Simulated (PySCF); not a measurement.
Level of theory: PySCF with B3LYP-D3(BJ)/def2-TZVP // PBE0-D4/def2-SVP. Gas-phase values, no solvent. B3LYP has the VWN-RPA correlation part, as in Gaussian. Excitations are Tamm–Dancoff values on a coarser integration grid. The basis has no diffuse functions, so Rydberg states are missing or too high.

Reference species (SMILES): `[SiH3]c1cccc2cc(Cl)ccc12` (neutral, multiplicity 1).

```
Property               Result
-------------------  --------
dipole moment          1.37 D
HOMO                 -6.42 eV
T1 excitation (TDA)   2.94 eV
```

After one change: the dipole moment increases by 0.72 D; the HOMO rises by 0.06 eV; the T1 excitation (TDA) is nearly the same.

Problem. What was changed between the two runs? The new species is one of these.
(A) `[SiH3]c1c(Cl)ccc2ccccc12`
(B) `[SiH3]c1ccc2cc(Cl)ccc2c1`
(C) `[SiH3]c1ccc(Cl)c2ccccc12`
(D) `[SiH3]c1ccc2ccc(Cl)cc2c1`

Solution. A, `[SiH3]c1c(Cl)ccc2ccccc12`
